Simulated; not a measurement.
Values are calculated unless marked as measured or tabulated.
Q: All-electron atom: the lawrencium ion Lr53+ in [Kr] 4d10 4f4 (the NIST ground configuration). Level of theory: Dirac Kohn-Sham, PBE, spin-unpolarised, spherical densities, finite nucleus; open shells fill j = l - 1/2 first; Fermi nuclear charge, rms radius 5.95 fm (estimated from 0.836 A^(1/3) + 0.57 fm) (a radial shooting solver on a logarithmic mesh with Libxc functionals). Some entries of the table are withheld. Estimate them.

| orbital | occ. | eigenvalue (hartree) | <r^2> (bohr^2) | r(max) (bohr) |
|---|---|---|---|---|
| 1s1/2 | 2 | -5727.618 | 0.0001871 | 0.006496 |
| 2s1/2 | 2 | -1195.495 | 0.002699 | 0.04045 |
| 2p1/2 | 2 | -1162.598 | 0.001799 | 0.02771 |
| 2p3/2 | 4 | -911.4776 | 0.002950 | 0.03819 |
| 3s1/2 | 2 | -381.0288 | 0.01741 | 0.1149 |
| 3p1/2 | 2 | -365.6843 | 0.01539 | 0.1054 |
| 3p3/2 | 4 | -305.3723 | 0.02117 | 0.1256 |
| 3d3/2 | 4 | -281.6003 | 0.01563 | 0.09569 |
| 3d5/2 | 6 | -270.2561 | 0.01712 | 0.1009 |
| 4s1/2 | 2 | -163.7331 | 0.07316 | 0.2488 |
| 4p1/2 | 2 | -156.6006 | 0.07102 | 0.2430 |
| 4p3/2 | 4 | -137.8585 | 0.09061 | 0.2772 |
| 4d3/2 | 4 | (1) | (2) | 0.2613 |
| 4d5/2 | 6 | (3) | (4) | 0.2701 |
| 4f5/2 | 4 | -109.9665 | 0.07274 | 0.2176 |
| 4f7/2 | 0 | -108.8788 | 0.07483 | 0.2212 |

A: 
(1) 4d3/2 eigenvalue (hartree): -126.8828
(2) 4d3/2 <r^2> (bohr^2): 0.08435
(3) 4d5/2 eigenvalue (hartree): -123.3982
(4) 4d5/2 <r^2> (bohr^2): 0.08962

Cost: the calculation behind this took 0.12 s on one thread (processor not recorded).
